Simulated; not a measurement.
Reaction (ligand exchange at a Ge–S bond): `C[S][Ge][OH]` + H₂S → `[OH][Ge][SH]` + CH₃SH

Computed with an electronic-structure code on PBE0-D4/def2-TZVP structures; ΔE is electronic, products minus reactants. CCSD(T)/CBS is the MP2 limit (def2-TZVPP, def2-QZVPP) plus CCSD(T) − MP2 in def2-TZVPP, frozen cores. This one scheme is used for every species. Functionals use def2-TZVPP. B3LYP here is the variant with VWN-RPA as its local correlation; programs differ in this. For Ge outer-core shells are correlated without core-valence functions, which leaves a few kJ/mol of doubt a bond. Scalar relativity is left out up to krypton. One conformer a species, not always the lowest.

```
             level  ΔE (kJ/mol)  difference from CCSD(T)/CBS
           PBE0-D4          0.0                         -1.7
          B3LYP-D4          0.0                         -1.7
           ωB97X-V         -1.6                         -3.3
               PBE         -1.2                         -2.9
            r2SCAN         -0.1                         -1.8
    MP2/def2-TZVPP          2.5                          0.8
   CCSD/def2-TZVPP         -0.8                         -2.5
CCSD(T)/def2-TZVPP          1.0                         -0.7
     MP2/CBS(def2)          3.3                          1.6
    CCSD/CBS(def2)         -0.1                         -1.8
       CCSD(T)/CBS          1.7                            0
```

Largest T1 diagnostic among the species: 0.015.

In def2-TZVPP, CCSD(T) changes the Hartree–Fock value by +8.2 kJ/mol (the triples alone add +1.8 kJ/mol) and MP2 changes it by +9.8 kJ/mol. The D4 term adds +3.6 kJ/mol with B3LYP and +2.1 kJ/mol with PBE0; it sums over pairs of atoms, weighted by their polarisabilities, and B3LYP, whose exchange is more repulsive, gets the larger term.

CCSD(T)/CBS has its own doubt, a few kJ/mol and more with outer-core shells, so smaller differences from it don't rank the levels.

Wall-clock times of runs on species here (3 to 8 atoms): PBE0-D4/def2-TZVPP single point (4 runs), 0.25 to 7.5 s each on 2 to 4 threads; CCSD(T)/def2-TZVPP single point (4 runs), 0.3 to 26 s each on 2 to 4 threads, plus one NVIDIA H100 GPU for one of the runs; MP2/def2-QZVPP single point, 10 s on 2 threads; CCSD(T)/def2-QZVPP single point (3 runs), 8 to 15 s each on 2 to 4 threads, plus one NVIDIA H100 GPU for one of the runs. They ran on AMD EPYC 7R13 or Intel Xeon 6975P-C (where recorded). Some hosts and some GPUs were shared, and the program was a development build.
